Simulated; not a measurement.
Nb(vinyl)4 (C₈H₁₂Nb), 21 atoms. Hardware: 4 threads of Arm Neoverse V2 on a shared host.

In the def2 sets Nb takes a core potential; there is no spin–orbit coupling. Correlated methods freeze 8 core orbitals; core or outer-core shells of Nb are correlated, in sets that lack core-valence functions.

Problem. How many basis functions does each of these runs have, and roughly what does it cost? PBE-D4/def2-TZVP, charge -1 triplet at the geometry of the charge 0 doublet, energy, from earlier orbitals; PBE-D4/def2-TZVP, charge 1 singlet at the geometry of the charge 0 doublet, energy, from earlier orbitals; r2SCANh-D4/def2-TZVP, charge 0 doublet, energy, from earlier orbitals; MP2/def2-SVP, charge 0 quartet, energy, from earlier orbitals; MP2/def2-SVP, charge 0 doublet, energy, from earlier orbitals; PBE0-D4/def2-TZVP, charge 1 singlet at the geometry of the charge 0 doublet, energy; r2SCANh-D4/def2-TZVP, charge 0 quartet, energy, from earlier orbitals; r2SCAN-D4/def2-TZVP, charge -1 singlet at the geometry of the charge 0 doublet, energy, from earlier orbitals; PBE0-D4/def2-TZVP, charge 0 doublet, energy, from earlier orbitals; BHLYP-D4/def2-TZVP, charge 0 quartet, energy, from earlier orbitals; PBE0-D4/def2-SVP, charge 0 doublet, relaxation, 6 steps; PBE0-D4/def2-TZVP, charge 1 triplet at the geometry of the charge 0 doublet, energy.

Solution. Other jobs shared the machine, so times can vary by a factor of up to 3. A dash marks memory too small to be measured apart from the calling script's.

```csv
run,functions,fitting or Cholesky vectors,wall time,peak host memory (GiB)
"PBE-D4/def2-TZVP, charge 1 singlet at the geometry of the charge 0 doublet, energy, from earlier orbitals",360,2286,6 s,–
"MP2/def2-SVP, charge 0 doublet, energy, from earlier orbitals",203,2123,9.5 s,0.74
"MP2/def2-SVP, charge 0 quartet, energy, from earlier orbitals",203,2123,9.5 s,0.73
"PBE0-D4/def2-TZVP, charge 1 singlet at the geometry of the charge 0 doublet, energy",360,2339,11 s,1.5
"r2SCAN-D4/def2-TZVP, charge -1 singlet at the geometry of the charge 0 doublet, energy, from earlier orbitals",360,2286,12 s,0.74
"PBE-D4/def2-TZVP, charge -1 triplet at the geometry of the charge 0 doublet, energy, from earlier orbitals",360,2286,12 s,0.79
"PBE0-D4/def2-TZVP, charge 0 doublet, energy, from earlier orbitals",360,2339,43 s,1.8
"BHLYP-D4/def2-TZVP, charge 0 quartet, energy, from earlier orbitals",360,2736,47 s,1.8
"r2SCANh-D4/def2-TZVP, charge 0 doublet, energy, from earlier orbitals",360,2286,48 s,1.8
"r2SCANh-D4/def2-TZVP, charge 0 quartet, energy, from earlier orbitals",360,2286,50 s,1.8
"PBE0-D4/def2-SVP, charge 0 doublet, relaxation, 6 steps",203,2344,56 s,0.86
"PBE0-D4/def2-TZVP, charge 1 triplet at the geometry of the charge 0 doublet, energy",360,2339,2.6 min,1.9
```
